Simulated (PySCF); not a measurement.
Bonding in `Fc1ccccc1F`

Species: C6H4F2.
Atom-mapped SMILES: `[F:1][c:2]1[cH:3][cH:4][cH:5][cH:6][c:7]1[F:8]` (hydrogens: H9 on C3; H10 on C4; H11 on C5; H12 on C6)

Cartesian coordinates in Å at the PBE0-D3(BJ)/def2-SVP level; atoms count from 1:
```
atom  x, y, z in Å
F1    -1.507    2.218   -0.019
C2    -0.742    1.132   -0.010
C3     0.641    1.241   -0.017
C4     1.425    0.087   -0.007
C5     0.821   -1.168    0.010
C6    -0.570   -1.275    0.017
C7    -1.347   -0.126    0.007
F8    -2.673   -0.206    0.014
H9     1.084    2.239   -0.030
H10    2.513    0.175   -0.012
H11    1.431   -2.073    0.017
H12   -1.074   -2.244    0.029
```

Bond orders from the PBE0/pcSseg-1 density (PySCF). Geometry: PBE0-D3(BJ)/def2-SVP; no solvent, vibrations or thermal averaging.

Where do the orders between heavy atoms depart from those drawn in the SMILES?

The largest departure is 0.163, at C7–C2 (drawn aromatic, 1.337), counting aromatic bonds as 1.5. The bonds drawn aromatic range from 1.34 to 1.45.

Set the Mayer orders of the bonds beside their lengths.

```json
{"bond": "F1–C2", "drawn as": "single", "length (Å)": "1.328", "Mayer order": "0.923"}
{"bond": "C2–C3", "drawn as": "aromatic", "length (Å)": "1.388", "Mayer order": "1.439"}
{"bond": "C3–C4", "drawn as": "aromatic", "length (Å)": "1.395", "Mayer order": "1.409"}
{"bond": "C4–C5", "drawn as": "aromatic", "length (Å)": "1.393", "Mayer order": "1.445"}
{"bond": "C5–C6", "drawn as": "aromatic", "length (Å)": "1.395", "Mayer order": "1.409"}
{"bond": "C6–C7", "drawn as": "aromatic", "length (Å)": "1.388", "Mayer order": "1.439"}
{"bond": "C7–F8", "drawn as": "single", "length (Å)": "1.327", "Mayer order": "0.923"}
{"bond": "C7–C2", "drawn as": "aromatic", "length (Å)": "1.396", "Mayer order": "1.337"}
{"bond": "C3–H9", "drawn as": "single", "length (Å)": "1.092", "Mayer order": "0.940"}
{"bond": "C4–H10", "drawn as": "single", "length (Å)": "1.092", "Mayer order": "0.962"}
{"bond": "C5–H11", "drawn as": "single", "length (Å)": "1.092", "Mayer order": "0.962"}
{"bond": "C6–H12", "drawn as": "single", "length (Å)": "1.092", "Mayer order": "0.940"}
```

Bonds between the same two heavy elements. C–F: all 2 within 0.02 of one another (0.923 to 0.923). C–C: lowest C7–C2 (1.337, 1.396 Å), highest C4–C5 (1.445, 1.393 Å).

Sum the orders of all bonds at each heavy atom with more than one neighbour and set the sums beside the valence in the SMILES.

C2 3.699 (drawn 4), C3 3.788 (drawn 4), C4 3.816 (drawn 4), C5 3.816 (drawn 4), C6 3.788 (drawn 4), C7 3.699 (drawn 4). Orders between atoms that aren't bonded are not in these sums.

For a closed shell the Mayer order of atoms A and B is Σ (PS)μν (PS)νμ over the basis functions μ on A and ν on B, with P the density and S the overlap matrix.

The PBE0/pcSseg-1 NMR shielding run behind this (12 atoms in its input) took 15 s of wall time on one thread (processor not recorded).
